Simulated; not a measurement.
Input file:

```yaml
crystal:
  periodic: [false, false, false]
  atoms:
    - { symbol: Si, position_ang: [0.0, 0.0, 0.0] }
    - { symbol: O, position_ang: [0.0, 0.0, 1.68] }
    - { symbol: H, position_ang: [-0.9095, -0.2814, 2.0171] }
    - { symbol: O, position_ang: [1.5842, 0.0, -0.5594] }
    - { symbol: Si, position_ang: [2.4906, -1.3762, -0.8866] }
    - { symbol: H, position_ang: [1.6598, -2.3521, -1.5857] }
    - { symbol: H, position_ang: [3.6318, -1.0202, -1.7249] }
    - { symbol: H, position_ang: [2.9691, -1.9538, 0.366] }
    - { symbol: Si, position_ang: [-1.0456, 1.8115, -0.7393] }
    - { symbol: H, position_ang: [-2.4302, 1.478, -1.0607] }
    - { symbol: H, position_ang: [-1.0215, 2.8436, 0.2931] }
    - { symbol: H, position_ang: [-0.3743, 2.3069, -1.9374] }
    - { symbol: Si, position_ang: [-1.0456, -1.8115, -0.7393] }
    - { symbol: H, position_ang: [-1.7029, -2.4846, 0.3772] }
    - { symbol: H, position_ang: [-2.0454, -1.4265, -1.7311] }
    - { symbol: H, position_ang: [-0.0777, -2.7173, -1.3511] }
basis:
  gaussian: { orbitals: STO-3G }
hamiltonian:
  xc: pbe
  dispersion: d4
relax:
  f_tol: 0.02
  max_steps: 40
output:
  orbitals: {}
```

Launched with:

```bash
$ dft run input.yaml --threads 1 --pin off --max-ram 2048MiB --backend cpu --events-out ev --progress --plain --runs-dir out
```

Hardware: 1 thread of Arm Neoverse N1 (shared host).

Task: Roughly how long does this run take, and how much memory?

Result: 4.9 min, with a peak of 0.13 GiB, for 40 ionic steps.
